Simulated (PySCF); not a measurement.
# Telling isomers of C8H14Si apart by NMR

Computational details: structure optimised with GFN2-xTB, NMR shieldings at PBE0/pcSseg-1/GIAO, in PySCF 2.14 (one computed conformer, one averaged value for each set of equivalent atoms, isolated molecule, non-relativistic).

δ = σ(ref) − σ, references computed at the same level: TMS for ¹H (σ = 31.72 ppm) and ¹³C (σ = 186.93 ppm). Where no couplings were computed, multiplicities follow the n + 1 count of equivalent neighbours, and m marks all less simple cases (inequivalent or close neighbours, rings, F or P nearby). Shifts are as computed. Against solution values, carbons near 30 ppm lie about +3 ppm off and those near 130 ppm about +5 ppm. Of 1211 compounds with measured shifts, 218 miss one by over three times the rms of a fit or turn the order of signals round; such compounds aren't used in these exercises.

(1) Tabulate the signals of `C#CC/C([SiH3])=C/CCC`, `C#C[C@@](C)([SiH2]C)C(=C)C` and their relative energies.

(2) What is the quickest way to tell C#CC/C([SiH3])=C/CCC from C#C[C@@](C)([SiH2]C)C(=C)C?

## Answers

(1) 
```tsv
SMILES	carbon types	δC	δH	E rel. (kcal/mol)
C#CC/C([SiH3])=C/CCC	2×C 2×CH 3×CH2 1×CH3	155.0, 133.4, 87.2, 77.1, 41.4, 33.5, 28.1, 17.2	6.57 (t, 1H), 4.24 (s, 3H), 3.07 (d, 2H), 2.02 (m, 2H), 1.51 (t, 1H), 1.34 (m, 2H), 1.09 (t, 3H)	9.3
C#C[C@@](C)([SiH2]C)C(=C)C	3×C 1×CH 1×CH2 3×CH3	152.0, 120.2, 94.6, 79.2, 30.5, 25.1, 23.1, -8.6	5.70 (br s, 1H), 5.36 (br s, 1H), 4.21 (m, 1H), 4.12 (m, 1H), 1.88 (s, 1H), 1.84 (s, 3H), 1.53 (s, 3H), 0.19 (m, 3H)	0.0
```

Energies are electronic energies at PBE0/pcSseg-1 on these geometries, without zero-point or thermal terms, each for the one conformer computed, which needn't be the lowest.

(2) Both give the same number of carbon signals, but DEPT or the intensities differ. The first has an alkene CH at 155.0 ppm, the second a terminal =CH2 carbon at 120.2 ppm. Their most deshielded carbons lie at 155.0 and 152.0 ppm. In the proton spectra the most deshielded non-exchanging signals are 6.57 (t, 1H) and 5.70 (br s, 1H).

Of two timed runs behind this (PBE0/pcSseg-1 NMR shielding; inputs of 23 atoms), the shorter took 37 s of wall time and the longer 2 min, on one thread of Arm Neoverse N1 or Intel Xeon 6975P-C. The hosts were shared with other jobs.
